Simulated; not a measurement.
Basis-set extrapolation for C₁₀H₇F₃O₂, SMILES `O=C(CC(=O)C(F)(F)F)c1ccccc1` (PBE0-D4/def2-TZVP geometry, frozen core, the Gaussian-basis code of the program). Multiplicity 1, RHF reference.

```tsv
	def2-TZVPP	def2-QZVPP
HF	-831.141384	-831.176280
MP2 correlation	-2.752712	-2.961223
CCSD(T) correlation	-2.906089	not run
```

Energies in hartree. Use E(X) = E(∞) + A·exp(−7.88·√X) for Hartree–Fock and E(X) = E(∞) + B·X^(−2.97) for correlation, with X = 3 and 4, and add CCSD(T) minus MP2 of the smaller set to the MP2 limit.

Problem. What is the CCSD(T) energy at the basis-set limit?

Solution. HF limit: -831.176280 + (-0.034896) × 0.13774 = -831.18109. MP2 limit: -2.961223 + (-0.208511) × 0.74074 = -3.11568. Higher-order term: -2.906089 − (-2.752712) = -0.15338. Total: -834.45015 hartree, 1057.2 kJ/mol below CCSD(T)/def2-TZVPP.

Wall-clock times of runs on this molecule (22 atoms): PBE0-D4/def2-TZVPP single point, 2.4 s; CCSD(T)/def2-TZVPP single point, 80 s. They ran on one NVIDIA H100 GPU, with 11 threads of AMD EPYC 7R13. The hosts were shared, and the program was a development build.
